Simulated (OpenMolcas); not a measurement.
Yb4+: effect of the basis set

```json
{
  "Program": "OpenMolcas",
  "Method": "CASSCF",
  "Active space": "12 electrons in 7 orbitals (4f)",
  "State averaging": "2S+1 = 3 even, 21 roots (18 in the spin-orbit step); 2S+1 = 1 even, 28 roots (9 in the spin-orbit step)",
  "Spin-orbit coupling": "RASSI with atomic mean-field integrals over the reference wave functions, term energies averaged over their components"
}
```

A. ANO-R0 [6s4p2d1f], X2C, finite nucleus; cost of the order of 9 core-seconds
B. ANO-RCC-VTZP [8s7p5d3f2g1h], X2C, point nucleus; cost roughly 22 core-seconds
C. ANO-R3 [9s8p5d5f3g2h], X2C, finite nucleus; cost about 23 core-seconds

Energies in cm-1 above 4f12 3H6, the measured ground level; measured values from the list in Tchang-Brillet, Wyart, Meftah and Ait Mammar, Atoms 6, 52 (2018).

```json
{"Level": "4f12 3H6", "A": "0.0", "B": "0.0", "C": "0.0", "Measured": "0.0"}
{"Level": "4f12 3F4 [54 %]", "A": "6330", "B": "6989", "C": "6966", "Measured": ""}
{"Level": "4f12 3H5", "A": "8516", "B": "9308", "C": "9367", "Measured": "9580"}
{"Level": "4f12 3H4 [57 %]", "A": "13529", "B": "14809", "C": "14872", "Measured": "14405"}
{"Level": "4f12 3F3", "A": "16375", "B": "17918", "C": "17966", "Measured": "16372"}
{"Level": "4f12 3F2", "A": "20633", "B": "22572", "C": "22649", "Measured": "16877"}
```

Deviations, from unrounded energies. A percentage is the sum of absolute deviations over the sum of measured energies, with the sign that they share, or ± where signs differ.

| Against measurement | Levels | A | B | C |
| --- | --- | --- | --- | --- |
| mean absolute deviation (cm-1) | 4 | 1400 | 2000 | 2000 |
| fine structure of the ground term (%) | 2 | -8.1 | ±2.8 | ±2.8 |
| other terms of the ground configuration (%) | 2 | +11.3 | +21.8 | +22.2 |

A lies closest to measurement on these levels and C furthest from it. The largest miss of A in the table is 4f12 3F2, by +3800 cm-1. The ranking rests on the paired levels alone, and a cruder setting can come out closer through cancelling errors.

Among A to C the level of the table that moves most is 4f12 3F2, by 2000 cm-1 (lowest in A, highest in C).

The pairing of one computed level and its measured partner. Energies are in cm-1, with the miss, computed minus measured, in parentheses; the term weight is the lowest over the columns.

```json
{"Level": "4f12 3F2", "Measured": "16877", "A": "20633 (+3756)", "B": "22572 (+5695)", "C": "22649 (+5772)", "Term weight %": "100", "Paired by": "name (listed term from a fit)", "Pair": "firm"}
```

"Name" means that the configuration has one term of that name, and list and calculation one level of it with that J. This measured value was read from a digital text, not a scan. The spin-orbit step lacks a higher 1D term of 4f12, which would mix with 4f12 3F2 and lower it. The pairing is firm, so the calculation misses by this amount.

Some high roots are left out of the spin-orbit mixing, which shifts the levels that they would mix with. The basis is small and was not contracted for so high a charge (concerns A). Without dynamic correlation the higher terms of the ground configuration tend to stand too high (concerns B, C). Computed and measured levels are paired by configuration, term and J, however far they differ. A level stays unpaired where the measured list used here lacks it, where its name finds no single partner or where under 55 % of it is one term. A level without a partner can miss by more than the paired ones, and the real levels can be mixed otherwise than the computed ones. Levels of configurations outside the active space are missing. The table leaves out levels that lie high or whose names do not pair safely across all columns.

The term weight is that of the spin-free term in the level, not the purity of its configuration. A share in square brackets marks a mixed level and gives the weight of the term that names it, the lowest over the columns.

Hardware used for the timed runs behind this: one thread of AMD EPYC 9R45 (Zen 5) or Intel Xeon Platinum 8488C (Sapphire Rapids), where recorded. Some hosts were shared with other jobs.
